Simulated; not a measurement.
Removal energies from the mendelevium ion Md13+, [Hg] 5f7 6p1, by Delta-SCF beside the eigenvalue of the level emptied. All-electron calculation, scalar-relativistic Kohn-Sham, BLYP, spin-polarised, spherical densities, finite nucleus; Fermi nuclear charge, rms radius of each element as measured or else 0.836 A^(1/3) + 0.57 fm. Program: a radial shooting solver on a logarithmic mesh with Libxc functionals. Open shells are filled with parallel spins first.

removed from,final configuration,Delta-SCF (eV),-eigenvalue (eV)
6p,[Hg] 5f7,231.43,222.81
5f,[Hg] 5f6 6p1,242.58,230.30
6s,[Xe] 4f14 5d10 5f7 6s1 6p1,277.79,268.17
5d,[Xe] 4f14 5d9 5f7 6s2 6p1,383.99,370.62

Run times: 5 timed runs behind this took 0.24 to 0.26 s of wall time each (median 0.25 s), on one thread (processor not recorded).
